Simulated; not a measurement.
Program: an electronic-structure code.

Input file:

```yaml
accuracy: low
crystal:
  lattice:
    - [7.67918, 0.0, 0.0]
    - [3.83959, 6.650365, 0.0]
    - [0.0, 0.0, 18.418765]
  atoms:
    - { symbol: H, position: [0.1666667, 0.1666667, 0.0542925] }
    - { symbol: H, position: [0.6666667, 0.1666667, 0.0542925] }
    - { symbol: H, position: [0.1666667, 0.6666667, 0.0542925] }
    - { symbol: H, position: [0.6666667, 0.6666667, 0.0542925] }
    - { symbol: Si, position: [0.1666667, 0.1666667, 0.1357311] }
    - { symbol: Si, position: [0.6666667, 0.1666667, 0.1357311] }
    - { symbol: Si, position: [0.1666667, 0.6666667, 0.1357311] }
    - { symbol: Si, position: [0.6666667, 0.6666667, 0.1357311] }
    - { symbol: Si, position: [-0.1666667, 0.3333333, 0.178283] }
    - { symbol: Si, position: [0.3333333, 0.3333333, 0.178283] }
    - { symbol: Si, position: [-0.1666667, 0.8333333, 0.178283] }
    - { symbol: Si, position: [0.3333333, 0.8333333, 0.178283] }
    - { symbol: Si, position: [-0.1666667, 0.3333333, 0.3059386] }
    - { symbol: Si, position: [0.3333333, 0.3333333, 0.3059386] }
    - { symbol: Si, position: [-0.1666667, 0.8333333, 0.3059386] }
    - { symbol: Si, position: [0.3333333, 0.8333333, 0.3059386] }
    - { symbol: Si, position: [0.0, 0.0, 0.3484905] }
    - { symbol: Si, position: [0.5, 0.0, 0.3484905] }
    - { symbol: Si, position: [0.0, 0.5, 0.3484905] }
    - { symbol: Si, position: [0.5, 0.5, 0.3484905] }
    - { symbol: S, position: [0.7007494, 0.073274, 0.5524755] }
    - { symbol: H, position: [0.5111215, 0.2202648, 0.563334] }
    - { symbol: H, position: [0.6548463, -0.0714382, 0.563334] }
basis:
  ecutwfc: 420.0
kpoints:
  mp_grid: { grid: [2, 2, 1] }
hamiltonian:
  xc: pbe
  pseudopotentials: { kind: paw, paw: { folder: soft_1 } }
scf:
  occupations: { method: fermi_dirac, width: 0.02 }
  lower_state_search: "off"
  max_iter: 63
md:
  timestep: 0.5
  n_steps: 25
  ensemble: nve
  initial_velocities: zero
  seed: 763670
  initial_site_velocities:
    - { site: 20, velocity: [0.0, 0.0, -0.106423] }
    - { site: 21, velocity: [0.0, 0.0, -0.106423] }
    - { site: 22, velocity: [0.0, 0.0, -0.106423] }
  constraints: [{ sites: [0, 1, 2, 3, 4, 5, 6, 7] }]
  temperature: 30000.0
```

Command:

```bash
$ dft run input.yaml --threads 1 --pin off --max-ram 3072MiB --backend cpu --events-out ev --progress --plain --runs-dir out
```

**Question.** What happens when this is run?

**Answer.** The program refused the input.

```
Error: invalid value for `md.temperature`: is set but nothing consumes it — an nve run with initial_velocities: zero has no temperature; set ensemble: nvt_langevin / nvt_nose_hoover / npt_langevin, or initial_velocities: maxwell_boltzmann, or drop the field
```

The PBE dynamics run behind this (23 atoms in its input) lasted 0.02 s of wall time on one thread of Arm Neoverse V2. The host was shared with other jobs. The program was a development build.
